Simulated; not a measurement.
Isolated molecules relaxed with PBE0-D4/def2-TZVP; ΔE leaves out vibrations. CCSD(T)/CBS adds triple-zeta CCSD(T) − MP2 to the extrapolated MP2 energy (def2 sets, frozen cores). This one scheme is used for every species. Functionals use def2-TZVPP. B3LYP here is the variant with VWN-RPA as its local correlation; programs differ in this. Each species was taken in one conformer, which may not be the lowest.

Reaction (substitution at a C–O bond): `COC[SiH2]F` + NH₃ → `NC[SiH2]F` + CH₃OH

`COC[SiH2]F`:

```xyz
12

C    -0.706   -1.193    1.128
O     0.237   -0.162    1.242
C     0.931    0.089    0.036
Si    0.014    1.209   -1.169
F    -0.087    2.679   -0.542
H    -1.478   -0.970    0.379
H    -0.225   -2.143    0.856
H    -1.185   -1.303    2.101
H     1.218   -0.852   -0.462
H     1.868    0.589    0.307
H    -1.372    0.753   -1.440
H     0.786    1.304   -2.435
```

NH₃:

Z-matrix (Å, degrees):
```
N
H 1 1.013
H 1 1.013 2 107.1
H 1 1.013 2 107.1 3 -114.5
```

`NC[SiH2]F`:

Z-matrix (Å, degrees):
```
C
Si 1 1.870
N 1 1.462 2 105.0
H 1 1.099 2 112.8 3 126.6
H 1 1.094 2 107.8 3 -115.9
F 2 1.606 1 110.6 3 -170.3
H 2 1.482 1 110.9 3 70.1
H 2 1.487 1 109.6 3 -51.9
H 3 1.011 1 111.1 2 73.7
H 3 1.011 1 111.9 2 -166.2
```

CH₃OH:

```xyz
6

C    -0.271   -0.229   -0.031
O     0.536    0.879   -0.360
H    -1.083   -0.261   -0.759
H    -0.715   -0.140    0.969
H     0.276   -1.177   -0.089
H     1.257    0.928    0.270
```

```json
{"level": "PBE-D4", "ΔE (kJ/mol)": "-5.6", "difference from CCSD(T)/CBS": "3.8"}
{"level": "r2SCAN-D4", "ΔE (kJ/mol)": "-4.8", "difference from CCSD(T)/CBS": "4.6"}
{"level": "PBE0-D4", "ΔE (kJ/mol)": "-9.2", "difference from CCSD(T)/CBS": "0.2"}
{"level": "B3LYP-D4", "ΔE (kJ/mol)": "-5.1", "difference from CCSD(T)/CBS": "4.3"}
{"level": "ωB97X-V", "ΔE (kJ/mol)": "-8.1", "difference from CCSD(T)/CBS": "1.3"}
{"level": "ωB97M-V", "ΔE (kJ/mol)": "-8.5", "difference from CCSD(T)/CBS": "0.9"}
{"level": "B2PLYP", "ΔE (kJ/mol)": "-8.6", "difference from CCSD(T)/CBS": "0.8"}
{"level": "PBE", "ΔE (kJ/mol)": "-8.0", "difference from CCSD(T)/CBS": "1.4"}
{"level": "r2SCAN", "ΔE (kJ/mol)": "-5.7", "difference from CCSD(T)/CBS": "3.7"}
{"level": "PBE0", "ΔE (kJ/mol)": "-11.4", "difference from CCSD(T)/CBS": "-2.0"}
{"level": "B3LYP", "ΔE (kJ/mol)": "-8.8", "difference from CCSD(T)/CBS": "0.6"}
{"level": "HF/def2-TZVPP", "ΔE (kJ/mol)": "-13.0", "difference from CCSD(T)/CBS": "-3.6"}
{"level": "MP2/def2-TZVPP", "ΔE (kJ/mol)": "-10.1", "difference from CCSD(T)/CBS": "-0.7"}
{"level": "SCS-MP2/def2-TZVPP", "ΔE (kJ/mol)": "-9.9", "difference from CCSD(T)/CBS": "-0.5"}
{"level": "CCSD/def2-TZVPP", "ΔE (kJ/mol)": "-9.7", "difference from CCSD(T)/CBS": "-0.3"}
{"level": "CCSD(T)/def2-TZVPP", "ΔE (kJ/mol)": "-7.9", "difference from CCSD(T)/CBS": "1.5"}
{"level": "HF/def2-QZVPP", "ΔE (kJ/mol)": "-13.0", "difference from CCSD(T)/CBS": "-3.6"}
{"level": "MP2/def2-QZVPP", "ΔE (kJ/mol)": "-10.9", "difference from CCSD(T)/CBS": "-1.5"}
{"level": "SCS-MP2/def2-QZVPP", "ΔE (kJ/mol)": "-10.8", "difference from CCSD(T)/CBS": "-1.4"}
{"level": "HF/CBS(def2)", "ΔE (kJ/mol)": "-13.0", "difference from CCSD(T)/CBS": "-3.6"}
{"level": "MP2/CBS(def2)", "ΔE (kJ/mol)": "-11.5", "difference from CCSD(T)/CBS": "-2.1"}
{"level": "CCSD/CBS(def2)", "ΔE (kJ/mol)": "-11.2", "difference from CCSD(T)/CBS": "-1.8"}
{"level": "CCSD(T)/CBS", "ΔE (kJ/mol)": "-9.4", "difference from CCSD(T)/CBS": "0"}
```

Largest T1 diagnostic among the species: 0.011.

The D4 term adds +3.7 kJ/mol with B3LYP and +2.3 kJ/mol with PBE0; it sums over pairs of atoms, weighted by their polarisabilities, and B3LYP, whose exchange is more repulsive, gets the larger term. From PBE to PBE0 (25 % exact exchange), in def2-TZVPP and without D4, ΔE moves by −3.4 kJ/mol.

CCSD(T)/CBS has its own doubt, a few kJ/mol and more with outer-core shells, so smaller differences from it don't rank the levels.

Wall times of runs on species here (4 to 12 atoms): PBE0-D4/def2-TZVPP single point (4 runs), 0.46 to 3.6 s each on 2 to 4 threads; B3LYP-D4/def2-TZVPP single point (4 runs), 0.83 to 5.5 s each on 2 to 4 threads; B97M-V/def2-TZVPP single point (3 runs), 1.2 to 12 s each on 2 threads; PBE0-D4/def2-TZVP relaxation (4 runs), 2.4 to 45 s each on 2 to 4 threads; PBE0-D4/def2-TZVP vibrational analysis (3 runs), 7.5 s to 2.5 min each on 2 threads; CCSD(T)/def2-TZVPP single point (4 runs), 1.6 s to 1.9 min each on 2 to 4 threads. They ran on various AMD EPYC, Arm Neoverse and Intel Xeon processors (where recorded). Some hosts were shared, and the program was a development build.
